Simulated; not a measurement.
`C[C](F)(F)[GeH3]` + `OB(F)Br` → `COB(F)Br` + `F[CH](F)[GeH3]`  (substitution at a C–C bond)

Isolated molecules relaxed with PBE0-D4/def2-TZVP; ΔE leaves out vibrations. CCSD(T)/CBS adds triple-zeta CCSD(T) − MP2 to the extrapolated MP2 energy (def2 sets, frozen cores). Functionals use def2-TZVPP. For Br, Ge outer-core shells are correlated without core-valence functions, which leaves a few kJ/mol of doubt a bond. Scalar relativity is left out up to krypton. One conformer a species, not always the lowest.

| level | ΔE (kcal/mol) |
| --- | --- |
| ωB97X-V | 18.6 |
| B2PLYP | 18.2 |
| HF/def2-TZVPP | 16.8 |
| CCSD/def2-TZVPP | 19.0 |
| HF/def2-QZVPP | 16.6 |
| MP2/def2-QZVPP | 20.6 |
| SCS-MP2/def2-QZVPP | 19.1 |
| MP2/CBS(def2) | 20.9 |

**Question.** What does CCSD(T)/CBS give? (Best estimate.)

**Answer.** The calculation gave: +19.8 kcal/mol. The listed levels differ from it by -1.2, -1.6, -3.0, -0.8, -3.2, 0.8, -0.7, 1.1 kcal/mol.

Largest T1 diagnostic among the species: 0.012.

In def2-TZVPP, CCSD(T) changes the Hartree–Fock value by +2.5 kcal/mol (the triples alone add +0.2 kcal/mol) and MP2 changes it by +3.5 kcal/mol.

CCSD(T)/CBS has its own doubt, a few kJ/mol and more with outer-core shells, so smaller differences from it don't rank the levels.

Wall times of runs on species here (5 to 11 atoms): PBE0-D4/def2-TZVPP single point (4 runs), 1.1 to 3.8 s each; CCSD(T)/def2-TZVPP single point (4 runs), 14 s to 5.4 min each. They ran on 2 to 4 threads of Arm Neoverse V1 or Arm Neoverse V2 (where recorded). Some hosts were shared with other jobs. The program was a development build.
